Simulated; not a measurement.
**CH5AlBeSn: where a starting geometry ends**

The starting geometry of this gas-phase singlet was optimised with GFN2-xTB.

| atom | x (Å) | y (Å) | z (Å) |
| --- | --- | --- | --- |
| C | 0.9001 | -0.3352 | -1.0202 |
| Al | -0.7358 | 0.4391 | -0.1443 |
| Be | 0.6012 | -1.4106 | 0.4677 |
| Sn | 1.6770 | 1.5998 | -1.1513 |
| H | 1.2441 | -0.9958 | -1.8245 |
| H | -0.4197 | -0.6207 | 1.2408 |
| H | -2.2083 | 0.5195 | -0.6165 |
| H | -0.1992 | 1.9044 | 0.4107 |
| H | 0.9514 | -2.6349 | 0.7134 |

Where would you expect an optimisation with r2SCAN-D4/def2-SVP to take it?

A new bond forms, giving a structure with H6 bridging Al2 and Be3, H8 bridging Sn4 and Al2, given below by its coordinates. Contacts that close: Sn4–H8 (2.46 → 2.00 Å).

The energy falls by 0.38 eV over 10 steps:

```
step  E − E(last) (eV)
   1             0.385
   2             0.134
   3             0.069
   4             0.017
   5             0.005
   6             0.000
   7             0.000
   8             0.000
   9             0.000
  10             0.000
```

Final geometry (Å):

```yaml
atoms:
  - { symbol: C, position_ang: [0.7965, -0.3719, -1.0866] }
  - { symbol: Al, position_ang: [-0.8276, 0.3232, -0.2128] }
  - { symbol: Be, position_ang: [0.6531, -1.3613, 0.3625] }
  - { symbol: Sn, position_ang: [1.6603, 1.5337, -0.8634] }
  - { symbol: H, position_ang: [1.1939, -0.9406, -1.9390] }
  - { symbol: H, position_ang: [-0.5324, -0.6561, 1.1301] }
  - { symbol: H, position_ang: [-2.3337, 0.6476, -0.5607] }
  - { symbol: H, position_ang: [0.0538, 1.7665, 0.3034] }
  - { symbol: H, position_ang: [1.1468, -2.4755, 0.9421] }
```

Frequencies at the end are all real (lowest 155 cm⁻¹). Atoms past krypton carry core potentials, without spin–orbit terms. Run with an electronic-structure code, 75 s on 1 thread of Intel(R) Xeon(R) Processor @ 2.50GHz (Skylake/Cascade Lake) (shared host).
